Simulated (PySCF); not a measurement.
C₃H₈OSi₂, SMILES CO[Si@@H]1C=C[SiH2]1. Heavy atoms are numbered as in [CH3:1][O:2][Si@@H:3]1[CH:4]=[CH:5][SiH2:6]1. Hydrogens are named by the atom that carries them.

Coordinates come from a B3LYP-D3(BJ)/def2-SVP optimisation. The structure was generated by enumeration; whether it is a known compound was not checked. Other conformers were not sampled.

The numbers are results of PBE/def2-TZVP run with PySCF, not measurements.

Atomic charges (e), one atom of each kind:

```
atom        Mulliken  meta-Löwdin    IAO
----------  --------  -----------  -----
C1 (CH3)       -0.22        -0.13  -0.21
O2             -0.31   (withheld)  -0.60
Si3 (SiH)       0.33         0.71   0.82
C4 (CH)        -0.20        -0.33  -0.41
C5 (CH)        -0.15        -0.29  -0.37
Si6 (SiH2)      0.07         0.29   0.40
H on C1         0.13   (withheld)   0.15
H on Si3       -0.05   (withheld)  -0.14
H on C4         0.11   (withheld)   0.15
H on C5         0.11   (withheld)   0.15
H on Si6       -0.02        -0.07  -0.10
```

Q: Fill in the missing entries. (The exact figures need the calculation; the answer reports its results.)

A: 
- O2, meta-Löwdin: -0.57
- H on C1, meta-Löwdin: 0.12
- H on Si3, meta-Löwdin: -0.11
- H on C4, meta-Löwdin: 0.12
- H on C5, meta-Löwdin: 0.12

Computed Mayer and Wiberg (Löwdin basis) orders of the bonds:
| bond | Mayer | Wiberg |
|---|---|---|
| C1–O2 | 0.98 | 1.54 |
| O2–Si3 | 1.20 | 1.56 |
| Si3–C4 | 0.95 | 1.09 |
| C4–C5 | 1.83 | 2.04 |
| Si3–Si6 | 0.93 | 1.01 |
| C5–Si6 | 0.97 | 1.12 |
